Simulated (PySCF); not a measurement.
**Quadrupole couplings in SMILES C[P+](C)(C)[O-]->[Ag][C](F)(F)F, C4H9AgF3OP**

Bonds: Ag1-O2, Ag1-C16, O2-P3, P3-C4, P3-C5, P3-C6, C16-F17, C16-F18, C16-F19. C4 carries H7, H8, H9; C5 carries H10, H11, H12; C6 carries H13, H14, H15.

Calculated values (PySCF 2.14.0): field gradients with picture change, PBE0/pcSseg-1 (x2c-TZVPall-2c with s functions decontracted on Ag, pcSseg-1 with s functions decontracted on P), spin–orbit X2C-1e with SNSO screening, no solvent, finite nuclei, structure from PBE0-D3(BJ)/def2-SVP.

Quadrupole moments (barn): 17O -0.02558.

Q: Give Vzz, the asymmetry η and eQq/h.

A: 
| nucleus | atoms | Vzz (au) | η | eQq/h (MHz) |
| --- | --- | --- | --- | --- |
| 17O | O2 | 1.115 | 0.37 | -6.70 |

Q: What do the heavy atoms' gradients become without picture change?

A: 
| atoms | with picture change | without |
| --- | --- | --- |
| Ag1 | -2.410 | -2.901 |

Vzz in au. Without picture change the untransformed operator acts on decoupled orbitals, whose amplitude near the nucleus is too large.

Time and hardware: the PySCF run behind this (19 atoms in its input) took 19 min on one thread of Arm Neoverse N1, with a peak memory of 2.2 GiB. The host was shared with other jobs, which can slow a run.
